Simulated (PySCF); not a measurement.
Several structures and their simulated spectra, in scrambled order.

A. `O(C=C)/C=C/C(=C)[SiH3]`
B. SMILES CC(C)(C)[C@]([SiH3])(C#N)C=O
C. SMILES CO[SiH2]O/C(=C\F)OC

Spectrum 1. ¹H NMR (500 MHz, computed): δ 6.97 (m, 1H), 4.98 (s, 2H), 3.88 (s, 3H), 3.78 (s, 3H). ¹³C{¹H} NMR (computed): δ 157.9 (C), 130.3 (CH), 54.1 (CH3), 50.8 (CH3).

Spectrum 2. ¹H NMR (500 MHz, computed): δ 10.11 (s, 1H), 4.16 (s, 3H), 1.40 (s, 9H). ¹³C{¹H} NMR (computed): δ 203.3 (CH), 124.3 (C), 53.3 (C), 37.5 (C), 29.5 (CH3).

Spectrum 3. ¹H NMR (500 MHz, computed): δ 6.63 (d, 1H), 6.59 (m, 1H), 6.37 (d, 1H), 6.06 (br s, 1H), 5.70 (br s, 1H), 4.89 (m, 1H), 4.50 (m, 1H), 4.19 (s, 3H). ¹³C{¹H} NMR (computed): δ 157.4 (CH), 155.7 (CH), 142.6 (C), 137.0 (CH2), 123.5 (CH), 97.6 (CH2).

PySCF 2.14 calculation with shielding tensors at PBE0/pcSseg-1 (GIAO) and coordinates at the GFN2-xTB level; non-relativistic, isolated molecule, one conformer, equivalent nuclei averaged.

Referencing at the same level of theory: ¹H (31.72 ppm) and ¹³C (186.93 ppm) vs TMS. Splittings of carbon signals by F and P are missing where no couplings were computed. Where no couplings were computed, multiplicities follow the n + 1 count of equivalent neighbours, and m marks all less simple cases (inequivalent or close neighbours, rings, F or P nearby). Shifts are as computed. Against solution values, carbons near 30 ppm lie about +3 ppm off and those near 130 ppm about +5 ppm. Of 1309 compounds with measured shifts, 239 miss one by over three times the rms of a fit or turn the order of signals round; such compounds aren't used in these exercises.

Problem. Which spectrum belongs to which compound?

Solution. 1–C, 2–B, 3–A.

- Spectrum 1 (C): 4 ¹³C signals; δC 157.9 is an alkene carbon bearing oxygen; δC 54.1 is a methyl carbon bonded to O.
- Spectrum 2 (B): 5 ¹³C signals; δC 203.3 is an aldehyde carbonyl carbon; δC 124.3 is a nitrile carbon.
- Spectrum 3 (A): 6 ¹³C signals; δC 157.4 is an alkene carbon bearing oxygen; δC 155.7 is an alkene carbon bearing oxygen.

Run times: 3 timed runs behind this (PBE0/pcSseg-1 NMR shielding; inputs of 18 to 23 atoms) needed 59 s to 2.1 min of wall time each, on one thread of Arm Neoverse N1 or Arm Neoverse V1. The hosts were shared with other jobs, which can slow a run.
